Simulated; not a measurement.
Species: C3H9N, charge 0, singlet. C3H9N (SMILES CC(C)N).
B3LYP-D3(BJ)/def2-TZVP minimum from the program:
```xyz
13

C     -0.5504     1.2072     0.5695
C     -0.0176     0.1110    -0.3451
C      1.4210    -0.2554    -0.0014
N     -0.8594    -1.0820    -0.1956
H      0.0508     2.1139     0.4812
H     -0.5311     0.8728     1.6086
H     -1.5818     1.4641     0.3156
H     -0.0303     0.4966    -1.3771
H      1.7951    -1.0413    -0.6623
H      1.4813    -0.6202     1.0259
H      2.0784     0.6096    -0.1059
H     -0.5446    -1.8225    -0.8123
H     -1.8207    -0.8757    -0.4428
```

Total energies in hartree. Open shells are spin-unrestricted; no spin-orbit coupling. Correlated methods leave the cores frozen. No relativity. For partners of very few electrons the exact lower level stands in for a higher one.

```tsv
species	HF/cc-pVTZ	CCSD(T)/cc-pVTZ	HF/cc-pVQZ	CCSD(T)/cc-pVQZ	CCSD(T)/cc-pVDZ	CCSDT(Q)/cc-pVDZ
1: C3H9N (SMILES CC(C)N)	-173.35500	-174.18368	-173.36725	-174.23805	-173.98990	-173.99191
2: C (triplet)	-37.69157	-37.78076	-37.69331	-37.78654	-37.76038	-37.76071
3: N (quartet)	-54.40069	-54.51471	-54.40372	-54.52482	-54.47850	-54.47866
4: H (doublet)	-0.49981	-0.49981	-0.49995	-0.49995	-0.49928	-0.49928
```

Question: Work out the enthalpy of formation at 298 K (by atomisation, with harmonic B3LYP-D3(BJ) thermal terms and the atoms' measured values of the G2/97 table; no spin-orbit terms) in kcal/mol: take Hartree-Fock from cc-pVQZ, extrapolate the CCSD(T) correlation energy as X^-3 (X = 3, 4), and add CCSDT(Q) - CCSD(T) in cc-pVDZ. The further terms named in the bracket sum to +1.84205 hartree. 1 hartree = 627.51 kcal/mol.

Answer: 
Species 1: correlation (64·(-0.87080) - 27·(-0.82868))/37 = -0.90154; step -0.00201; E1 = -173.36725 + (-0.90154) + (-0.00201) = -174.27080
Species 2: correlation (64·(-0.09323) - 27·(-0.08919))/37 = -0.09618; step -0.00033; E2 = -37.69331 + (-0.09618) + (-0.00033) = -37.78982
Species 3: correlation (64·(-0.12110) - 27·(-0.11402))/37 = -0.12627; step -0.00016; E3 = -54.40372 + (-0.12627) + (-0.00016) = -54.53015
Species 4: correlation (64·(0.00000) - 27·(0.00000))/37 = 0.00000; step +0.00000; E4 = -0.49995 + (0.00000) + (+0.00000) = -0.49995
+1·E1 -3·E2 -1·E3 -9·E4 +1.84205 = -0.02959 hartree = -18.6 kcal/mol. Measured: -20.0 kcal/mol, -83.7 kJ/mol (CRC Handbook, as tabulated in the package chemicals); atomic spin-orbit terms, which the calculations lack, would raise the computed values. The composite differs from it by +1.4 kcal/mol; core, relativistic and spin-orbit terms are not in it.
